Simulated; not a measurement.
Nudged elastic band run: C₂H₆BN

Input file:

```yaml
crystal:
  periodic: [false, false, false]
  atoms:
    - { symbol: B, position_ang: [0.808638, 1.561161, -0.610679] }
    - { symbol: C, position_ang: [-0.376857, 1.099462, -0.010743] }
    - { symbol: "N", position_ang: [-0.80699, -0.197792, 0.309634] }
    - { symbol: C, position_ang: [0.118637, -1.296866, 0.101822] }
    - { symbol: H, position_ang: [1.72441, 2.017909, -1.182205] }
    - { symbol: H, position_ang: [-1.106482, 1.882749, 0.214276] }
    - { symbol: H, position_ang: [-1.452861, -0.289413, 1.080334] }
    - { symbol: H, position_ang: [1.059793, -1.178915, 0.671823] }
    - { symbol: H, position_ang: [0.379067, -1.355625, -0.964148] }
    - { symbol: H, position_ang: [-0.347335, -2.242678, 0.389876] }
basis:
  gaussian: { orbitals: "6-31G" }
hamiltonian:
  xc: b3lyp
  dispersion: d4
neb:
  order_check: false
  images: 7
  f_tol: 0.05
  max_iterations: 60
  final_atoms:
    - { symbol: B, position_ang: [0.89945185, 0.81019017, -0.41112604] }
    - { symbol: C, position_ang: [-0.51502461, 1.07438114, -0.22492624] }
    - { symbol: "N", position_ang: [-0.83570648, -0.35896878, 0.26374724] }
    - { symbol: C, position_ang: [0.68771464, -0.7274565, 0.08917641] }
    - { symbol: H, position_ang: [1.86639297, 1.40410865, -0.77000239] }
    - { symbol: H, position_ang: [-1.34242699, 1.77108156, -0.27859513] }
    - { symbol: H, position_ang: [-1.16389277, -0.44947994, 1.23207845] }
    - { symbol: H, position_ang: [1.08758853, -1.05105421, 1.05773059] }
    - { symbol: H, position_ang: [-1.45644045, -0.91718137, -0.33341688] }
    - { symbol: H, position_ang: [0.77236332, -1.55562874, -0.624676] }
  initial_path:
    images:
      - { positions_ang: [[0.808638, 1.561161, -0.610679], [-0.376857, 1.099462, -0.010743], [-0.80699, -0.197792, 0.309634], [0.118637, -1.296866, 0.101822], [1.72441, 2.017909, -1.182205], [-1.106482, 1.882749, 0.214276], [-1.452861, -0.289413, 1.080334], [1.059793, -1.178915, 0.671823], [0.379067, -1.355625, -0.964148], [-0.347335, -2.242678, 0.389876]] }
      - { positions_ang: [[0.82291368, 1.5468521, -0.61293118], [-0.36533977, 1.07692888, -0.03410634], [-0.79701503, -0.22516163, 0.27754559], [0.15761496, -1.29909704, 0.11882227], [1.74355686, 2.00804259, -1.15780711], [-1.11031049, 1.84591379, 0.18078776], [-1.41920368, -0.30449216, 1.06825759], [1.06307941, -1.16304121, 0.72975122], [0.20575409, -1.23290283, -0.95466007], [-0.30103002, -2.2530505, 0.38433027]] }
      - { positions_ang: [[0.83718936, 1.5325432, -0.61518337], [-0.35382255, 1.05439576, -0.05746968], [-0.78704007, -0.25253125, 0.24545718], [0.19659292, -1.30132808, 0.13582254], [1.76270372, 1.99817618, -1.13340923], [-1.11413899, 1.80907859, 0.14729952], [-1.38554636, -0.31957133, 1.05618118], [1.06636581, -1.14716742, 0.78767944], [0.03244118, -1.11018066, -0.94517214], [-0.25472504, -2.26342299, 0.37878455]] }
      - { positions_ang: [[0.85146505, 1.5182343, -0.61743555], [-0.34230532, 1.03186264, -0.08083302], [-0.7770651, -0.27990088, 0.21336877], [0.23557088, -1.30355911, 0.15282282], [1.78185058, 1.98830978, -1.10901134], [-1.11796748, 1.77224338, 0.11381128], [-1.35188904, -0.33465049, 1.04410477], [1.06965222, -1.13129363, 0.84560765], [-0.14087173, -0.98745849, -0.9356842], [-0.20842005, -2.27379549, 0.37323882]] }
      - { positions_ang: [[0.86574073, 1.5039254, -0.61968773], [-0.3307881, 1.00932952, -0.10419636], [-0.76709013, -0.3072705, 0.18128036], [0.27454883, -1.30579015, 0.16982309], [1.80099744, 1.97844337, -1.08461345], [-1.12179597, 1.73540817, 0.08032304], [-1.31823172, -0.34972966, 1.03202836], [1.07293862, -1.11541984, 0.90353587], [-0.31418463, -0.86473632, -0.92619627], [-0.16211507, -2.28416799, 0.36769309]] }
      - { positions_ang: [[0.87416851, 1.33049159, -0.56754731], [-0.37684723, 1.02559243, -0.13437883], [-0.78424422, -0.32019507, 0.20189708], [0.37784029, -1.16120674, 0.14966142], [1.81734632, 1.83485969, -1.00596069], [-1.17695373, 1.74432652, -0.0094065], [-1.27964698, -0.37466723, 1.08204088], [1.0766011, -1.09932843, 0.94208455], [-0.59974859, -0.87784759, -0.77800142], [0.07150453, -2.10203317, 0.11960082]] }
      - { positions_ang: [[0.88259629, 1.15705779, -0.51540689], [-0.42290636, 1.04185533, -0.1645613], [-0.80139831, -0.33311964, 0.2225138], [0.48113174, -1.01662333, 0.12949975], [1.8336952, 1.69127601, -0.92730792], [-1.23211148, 1.75324487, -0.09913604], [-1.24106224, -0.3996048, 1.1320534], [1.08026357, -1.08323702, 0.98063323], [-0.88531254, -0.89095885, -0.62980658], [0.30512412, -1.91989836, -0.12849145]] }
      - { positions_ang: [[0.89102407, 0.98362398, -0.46326646], [-0.46896548, 1.05811824, -0.19474377], [-0.81855239, -0.34604421, 0.24313052], [0.58442319, -0.87203991, 0.10933808], [1.85004408, 1.54769233, -0.84865516], [-1.28726923, 1.76216321, -0.18886558], [-1.20247751, -0.42454237, 1.18206592], [1.08392605, -1.06714561, 1.01918191], [-1.1708765, -0.90407011, -0.48161173], [0.53874372, -1.73776355, -0.37658372]] }
      - { positions_ang: [[0.89945185, 0.81019017, -0.41112604], [-0.51502461, 1.07438114, -0.22492624], [-0.83570648, -0.35896878, 0.26374724], [0.68771464, -0.7274565, 0.08917641], [1.86639297, 1.40410865, -0.77000239], [-1.34242699, 1.77108156, -0.27859513], [-1.16389277, -0.44947994, 1.23207845], [1.08758853, -1.05105421, 1.05773059], [-1.45644045, -0.91718137, -0.33341688], [0.77236332, -1.55562874, -0.624676]] }
```

Run as:

```bash
$ dft run input.yaml --threads 1 --pin off --max-ram 2048MiB --backend cpu --events-out ev --progress --plain --runs-dir out
```

Output, in part (warnings, iteration lines, the closing report on the highest movable image, with atoms numbered from 0):

```
NEB end point (image 0): max|allowed force component| = 1.740e-2 eV/Å (the criterion of neb.relax_end_points is 1.000e-2)
NEB end point (image 8): max|allowed force component| = 1.754e-2 eV/Å (the criterion of neb.relax_end_points is 1.000e-2)
NEB iter   1: max|band force component| = 7.710e0 eV/Å  barrier→ = 4.5275 eV  barrier← = 4.6674 eV  Δτ_max = 0.2000 Å  (220 SCF iters)
NEB iter   2: max|band force component| = 2.124e0 eV/Å  barrier→ = 3.6193 eV  barrier← = 3.7592 eV  Δτ_max = 0.1994 Å  (201 SCF iters)
NEB iter   3: max|band force component| = 1.945e0 eV/Å  barrier→ = 3.0223 eV  barrier← = 3.1621 eV  Δτ_max = 0.2000 Å  (201 SCF iters)
NEB iter   4: max|band force component| = 1.314e0 eV/Å  barrier→ = 3.6980 eV  barrier← = 3.8379 eV  Δτ_max = 0.2000 Å  (196 SCF iters)
NEB iter   5: max|band force component| = 9.546e-1 eV/Å  barrier→ = 3.4933 eV  barrier← = 3.6332 eV  Δτ_max = 0.1954 Å  (187 SCF iters)
NEB iter   6: max|band force component| = 2.281e0 eV/Å  barrier→ = 3.1530 eV  barrier← = 3.2928 eV  Δτ_max = 0.0868 Å  (184 SCF iters)
NEB iter   7: max|band force component| = 5.578e-1 eV/Å  barrier→ = 3.1254 eV  barrier← = 3.2652 eV  Δτ_max = 0.0466 Å  (178 SCF iters)
NEB iter   8: max|band force component| = 2.333e0 eV/Å  barrier→ = 3.1169 eV  barrier← = 3.2568 eV  CI = image 4  Δτ_max = 0.0939 Å  (173 SCF iters)
NEB iter   9: max|band force component| = 1.216e0 eV/Å  barrier→ = 3.3801 eV  barrier← = 3.5200 eV  CI = image 4  Δτ_max = 0.0881 Å  (179 SCF iters)
NEB iter  10: max|band force component| = 4.078e-1 eV/Å  barrier→ = 3.4565 eV  barrier← = 3.5964 eV  CI = image 4  Δτ_max = 0.0633 Å  (174 SCF iters)
NEB iter  11: max|band force component| = 1.241e-1 eV/Å  barrier→ = 3.4500 eV  barrier← = 3.5899 eV  CI = image 4  Δτ_max = 0.0301 Å  (171 SCF iters)
NEB iter  12: max|band force component| = 1.794e-1 eV/Å  barrier→ = 3.4457 eV  barrier← = 3.5856 eV  CI = image 4  Δτ_max = 0.0152 Å  (171 SCF iters)
NEB iter  13: max|band force component| = 7.284e-2 eV/Å  barrier→ = 3.4434 eV  barrier← = 3.5832 eV  CI = image 4  Δτ_max = 0.0301 Å  (164 SCF iters)
NEB iter  14: max|band force component| = 6.801e-2 eV/Å  barrier→ = 3.4410 eV  barrier← = 3.5808 eV  CI = image 4  Δτ_max = 0.0151 Å  (164 SCF iters)
NEB iter  15: max|band force component| = 4.555e-2 eV/Å  barrier→ = 3.4406 eV  barrier← = 3.5804 eV  CI = image 4  Δτ_max = 0.0000 Å  (333 SCF iters)
Total energy: -4331.33643204 eV, -159.1736779923 hartree
Atom 0 at     0.848421     0.963245    -0.516542 Å, force     0.002363    -0.007362    -0.003125 eV/Å
Atom 1 at    -0.467765     1.114347     0.020273 Å, force     0.009244     0.023881    -0.012225 eV/Å
Atom 2 at    -0.941109    -0.258401     0.241365 Å, force    -0.012200    -0.025747     0.002842 eV/Å
Atom 3 at     0.409816    -1.002306     0.043343 Å, force     0.016820    -0.010756     0.012104 eV/Å
Atom 4 at     1.906678     1.272958    -0.926913 Å, force    -0.002619    -0.003122    -0.001298 eV/Å
Atom 5 at    -1.173869     1.924960     0.131059 Å, force    -0.004659    -0.004251     0.005973 eV/Å
Atom 6 at    -1.580139    -0.497952     1.001478 Å, force     0.001089     0.003603    -0.000580 eV/Å
Atom 7 at     1.180307    -0.614155     0.733670 Å, force    -0.006636     0.005345     0.002932 eV/Å
Atom 8 at    -0.541066    -0.812628    -0.828375 Å, force    -0.001840     0.015335     0.001895 eV/Å
Atom 9 at     0.358745    -2.090076     0.100632 Å, force    -0.001562     0.003075    -0.008518 eV/Å
Dipole moment:    -0.300735    -0.384818     0.258706 e Å
```

The forces met the threshold. Neighbouring images differ by up to 2.0 eV, so the band resolves the path poorly. A vibrational analysis at the climbing image gives one clearly imaginary mode, 1872i cm⁻¹: a first-order saddle point. The orbitals stay closed-shell, which can raise the energy where a bond breaks towards radicals; this wasn't checked here. Limits of this set-up: no polarisation functions.

Final band (atoms are numbered from 1 in the order of the input):

```tsv
image	path coordinate (Å)	energy (kJ/mol)	C4–H9 (Å)	B1–C4 (Å)	N3–H9 (Å)
0	0.00	0.0	1.10	3.03	2.09
1	0.57	4.9	1.10	2.79	2.08
2	1.14	27.0	1.10	2.52	2.02
3	1.70	143.3	1.10	2.28	1.73
4	2.27	332.0	1.30	2.09	1.27
5	2.79	167.0	1.69	1.87	1.04
6	3.31	32.7	2.00	1.69	1.02
7	3.83	-6.3	2.15	1.64	1.02
8	4.35	-13.5	2.19	1.63	1.03
```

The run took 4.7 min on 1 thread of Intel(R) Xeon(R) Processor @ 2.70GHz, on a shared host, peak memory 0.12 GiB.
